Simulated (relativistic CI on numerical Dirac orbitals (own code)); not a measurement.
# Electric-dipole transitions in Th64+

These numbers are calculated, not measured: Dirac-Coulomb-Breit CI, KLI orbitals optimised for each configuration, QED by a radiative potential, unscaled Slater integrals (own radial code, finite nucleus).

Configuration list (outside the closed core [Ne]): 3s²3p⁶3d⁸, 3s²3p⁵3d⁹, 3s²3p⁴3d¹⁰, 3s3p⁶3d⁹, 3p⁶3d¹⁰, 3s3p⁵3d¹⁰, 3s²3p⁶3d⁷4s, 3s²3p⁶3d⁷4p, 3s²3p⁴3d⁹4s, 3s²3p⁶3d⁷4d, 3s²3p⁴3d⁹4p, 3s²3p⁵3d⁸4s, 3s²3p⁶3d⁷4f, 3s²3p⁴3d⁹4d, 3s²3p⁵3d⁸4p, 3s3p⁵3d⁹4s. Levels of other configurations are missing.

| λ vac (nm) | Lower | Upper | A (s⁻¹) | E lower (eV) | E upper (eV) |
| --- | --- | --- | --- | --- | --- |
| 0.36821 | 3s²3p⁶3d⁸ ³F4 [1] | 3s²3p⁵3d⁸4s ³D°3 [183] | 3.84e+13 | 0.00 | 3367.18 |
| 0.36879 | 3s²3p⁶3d⁸ ³F4 [1] | 3s²3p⁵3d⁸4s ³F°4 [179] | 2.01e+13 | 0.00 | 3361.96 |
| 0.37201 | 3s²3p⁶3d⁸ ³F4 [1] | 3s²3p⁵3d⁸4s ³F°4 [165] | 4.07e+13 | 0.00 | 3332.84 |
| 0.37410 | 3s²3p⁶3d⁸ ¹D2 [2] | 3s²3p⁵3d⁸4s ³D°3 [159] | 3.82e+13 | 11.90 | 3326.11 |
| 0.37416 | 3s²3p⁶3d⁸ ³F4 [1] | 3s²3p⁶3d⁷4p ³G°5 [147] | 2.45e+13 | 0.00 | 3313.63 |
| 0.37509 | 3s²3p⁶3d⁸ ³F4 [1] | 3s²3p⁵3d⁸4s ³G°5 [133] | 2.66e+13 | 0.00 | 3305.47 |
| 0.39517 | 3s²3p⁶3d⁸ ³F4 [1] | 3s²3p⁶3d⁷4p ³D°3 [99] | 1.97e+13 | 0.00 | 3137.47 |
| 0.39688 | 3s²3p⁶3d⁸ ³F4 [1] | 3s²3p⁶3d⁷4p ³F°4 [96] | 3.26e+13 | 0.00 | 3123.98 |
| 0.41238 | 3s²3p⁶3d⁸ ³F4 [1] | 3s²3p⁶3d⁷4p ³G°5 [72] | 2.47e+13 | 0.00 | 3006.56 |
| 0.41393 | 3s²3p⁶3d⁸ ³F4 [1] | 3s²3p⁶3d⁷4p ⁵D°4 [65] | 1.86e+13 | 0.00 | 2995.29 |
| 0.41404 | 3s²3p⁶3d⁸ ¹G4 [6] | 3s²3p⁶3d⁷4p ¹G°4 [112] | 2.75e+13 | 188.06 | 3182.58 |
| 0.91965 | 3s²3p⁶3d⁸ ³F2 [8] | 3s²3p⁵3d⁹ ³D°1 [23] | 2.28e+13 | 348.49 | 1696.66 |
| 0.92331 | 3s²3p⁶3d⁸ ³F3 [4] | 3s²3p⁵3d⁹ ³F°3 [21] | 7.03e+12 | 169.64 | 1512.47 |
| 0.92658 | 3s²3p⁵3d⁹ ³F°3 [17] | 3s²3p⁴3d¹⁰ ¹D2 [29] | 2.56e+13 | 844.95 | 2183.03 |
| 0.92905 | 3s²3p⁶3d⁸ ³F3 [4] | 3s²3p⁵3d⁹ ³P°2 [20] | 8.61e+12 | 169.64 | 1504.16 |
| 0.93615 | 3s²3p⁶3d⁸ ¹G4 [6] | 3s²3p⁵3d⁹ ³F°3 [21] | 1.90e+13 | 188.06 | 1512.47 |
| 0.93788 | 3s²3p⁶3d⁸ ³P2 [5] | 3s²3p⁵3d⁹ ³P°2 [20] | 9.91e+12 | 182.20 | 1504.16 |
| 0.94980 | 3s²3p⁶3d⁸ ³F2 [8] | 3s²3p⁵3d⁹ ³F°2 [22] | 1.25e+13 | 348.49 | 1653.87 |
| 1.0433 | 3s²3p⁴3d¹⁰ ³P2 [18] | 3s3p⁵3d¹⁰ ¹P°1 [31] | 2.06e+13 | 1330.37 | 2518.74 |
| 1.0467 | 3s²3p⁵3d⁹ ¹D°2 [11] | 3s3p⁶3d⁹ ¹D2 [25] | 9.41e+12 | 656.70 | 1841.20 |
| 1.0484 | 3s²3p⁵3d⁹ ³F°4 [10] | 3s3p⁶3d⁹ ³D3 [24] | 1.71e+13 | 643.71 | 1826.29 |
| 1.0654 | 3s²3p⁵3d⁹ ³D°3 [12] | 3s3p⁶3d⁹ ¹D2 [25] | 9.04e+12 | 677.50 | 1841.20 |
| 1.0666 | 3s²3p⁵3d⁹ ³F°3 [17] | 3s3p⁶3d⁹ ³D2 [27] | 1.29e+13 | 844.95 | 2007.39 |
| 1.0754 | 3s²3p⁴3d¹⁰ ¹D2 [29] | 3s3p⁵3d¹⁰ ³P°1 [166] | 2.76e+13 | 2183.03 | 3335.99 |
| 1.0793 | 3s²3p⁵3d⁹ ³D°3 [12] | 3s3p⁶3d⁹ ³D3 [24] | 6.82e+12 | 677.50 | 1826.29 |
| 1.0860 | 3s²3p⁴3d¹⁰ ³P2 [18] | 3s3p⁵3d¹⁰ ³P°2 [30] | 1.23e+13 | 1330.37 | 2471.99 |
| 1.8158 | 3s²3p⁶3d⁷4s ⁵F5 [32] | 3s²3p⁵3d⁸4s ³F°4 [179] | 5.09e+12 | 2679.14 | 3361.96 |
| 1.8300 | 3s²3p⁶3d⁸ ³F4 [1] | 3s²3p⁵3d⁹ ³D°3 [12] | 4.38e+12 | 0.00 | 677.50 |
| 1.8694 | 3s²3p⁶3d⁸ ³F3 [4] | 3s²3p⁵3d⁹ ³D°2 [14] | 2.46e+12 | 169.64 | 832.86 |
| 1.8874 | 3s²3p⁶3d⁸ ¹G4 [6] | 3s²3p⁵3d⁹ ³F°3 [17] | 2.61e+12 | 188.06 | 844.95 |
| 1.8991 | 3s²3p⁵3d⁹ ³D°3 [12] | 3s²3p⁴3d¹⁰ ³P2 [18] | 4.50e+12 | 677.50 | 1330.37 |
| 1.9228 | 3s²3p⁶3d⁸ ¹D2 [2] | 3s²3p⁵3d⁹ ¹D°2 [11] | 2.32e+12 | 11.90 | 656.70 |
| 1.9261 | 3s²3p⁶3d⁸ ³F4 [1] | 3s²3p⁵3d⁹ ³F°4 [10] | 1.03e+12 | 0.00 | 643.71 |
| 2.5113 | 3s²3p⁶3d⁷4p ³F°3 [43] | 3s²3p⁶3d⁷4d ³G4 [168] | 3.07e+12 | 2843.27 | 3336.98 |
| 2.5145 | 3s²3p⁶3d⁷4p ³G°5 [39] | 3s²3p⁶3d⁷4d ³H6 [140] | 3.29e+12 | 2816.21 | 3309.28 |
| 2.7930 | 3s²3p⁶3d⁷4s ³H6 [51] | 3s²3p⁶3d⁷4p ³H°6 [146] | 1.53e+12 | 2869.04 | 3312.96 |
| 2.8170 | 3s²3p⁶3d⁷4s ³F4 [33] | 3s²3p⁶3d⁷4p ³F°4 [96] | 1.70e+12 | 2683.85 | 3123.98 |
| 2.8194 | 3s²3p⁶3d⁷4s ⁵F5 [32] | 3s²3p⁶3d⁷4p ³G°5 [94] | 1.36e+12 | 2679.14 | 3118.89 |
| 2.8215 | 3s²3p⁶3d⁷4s ³P2 [34] | 3s²3p⁶3d⁷4p ³D°3 [99] | 2.14e+12 | 2698.05 | 3137.47 |
| 2.8217 | 3s²3p⁶3d⁷4s ³D3 [36] | 3s²3p⁶3d⁷4p ³F°4 [101] | 2.38e+12 | 2707.65 | 3147.05 |
| 2.8229 | 3s²3p⁶3d⁷4s ⁵F5 [32] | 3s²3p⁶3d⁷4p ⁵G°6 [93] | 2.46e+12 | 2679.14 | 3118.35 |
| 2.8247 | 3s²3p⁶3d⁷4s ³F4 [33] | 3s²3p⁶3d⁷4p ³D°3 [95] | 2.13e+12 | 2683.85 | 3122.77 |
| 2.8261 | 3s²3p⁶3d⁷4s ⁵F4 [44] | 3s²3p⁶3d⁷4p ⁵G°5 [120] | 2.32e+12 | 2850.57 | 3289.28 |
| 2.8398 | 3s²3p⁶3d⁷4s ³H6 [51] | 3s²3p⁶3d⁷4p ³I°7 [134] | 2.45e+12 | 2869.04 | 3305.63 |
| 2.8440 | 3s²3p⁶3d⁷4s ⁵F5 [46] | 3s²3p⁵3d⁸4s ⁵G°6 [123] | 1.33e+12 | 2858.31 | 3294.26 |

Terms are leading LS components. Brackets give the number of a level in order of energy, since labels repeat. The list gives strong lines, with weight on those to low levels, without lines whose two gauges differ by over a factor of 2.5, among the lowest 200 of 1397 levels, so that lines to higher ones, which can be the strongest, are missing. Levels whose partners in the same complex of configurations lie outside the list can be far off, and so can their lines. Rates are taken at the computed energies, electric ones in the length gauge.

At this charge energies of transitions that change n are usually good to better than 1 %, and those within a shell (Δn = 0) to a few per cent.

LS names give the leading component of a level, which can be under half, so a name can repeat, a term be missing and a line seem to break the LS rules.

The calculation behind this took 1.6 s of wall time on one thread (processor not recorded).
